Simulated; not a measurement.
Fractional charge and spin in the 7s shell of thorium: the spin-up occupation runs from 0 to 1 and the spin-down occupation from 0 to 1; the fullest corner is Th, [Rn] 6d(up 1, down 1) 7s(up 1, down 1). All-electron calculation, scalar-relativistic Kohn-Sham, SCAN, spin-polarised, spherical densities, finite nucleus; meta-GGA in the generalised Kohn-Sham scheme; Fermi nuclear charge, rms radius of each element as measured or else 0.836 A^(1/3) + 0.57 fm. Program: a radial shooting solver on a logarithmic mesh with Libxc functionals. Energy (eV) minus the two flat planes that join the four corners (they meet along the diagonal where the two added fractions sum to one electron); zero is where a piecewise linear energy would lie.

down \ up,0,0.25,0.5,0.75,1
0,0.000,-0.390,-0.529,-0.406,0.000
0.25,-0.390,-0.408,-0.156,0.327,-0.351
0.5,-0.529,-0.156,0.458,-0.135,-0.465
0.75,-0.406,0.327,-0.135,-0.376,-0.356
1,0.000,-0.351,-0.465,-0.356,0.000

Corners above the fullest one (they belong to Th+ and the next ion): (up 1, down 0) 6.635 eV, (up 0, down 1) 6.635 eV, (up 0, down 0) 19.084 eV. With half an added electron in each spin the energy lies 0.458 eV from the planes, and with half an added electron in spin up alone -0.529 eV. The planes are only a guide here: the flat-plane condition holds for ground states with one frontier orbital, while this shell lies below other occupied shells, so the corners above the fullest one are inner-hole states and not the ground states of those ions.

Cost: 15 timed runs behind this took 0.24 to 0.29 s of wall time each (median 0.28 s), on one thread (processor not recorded).
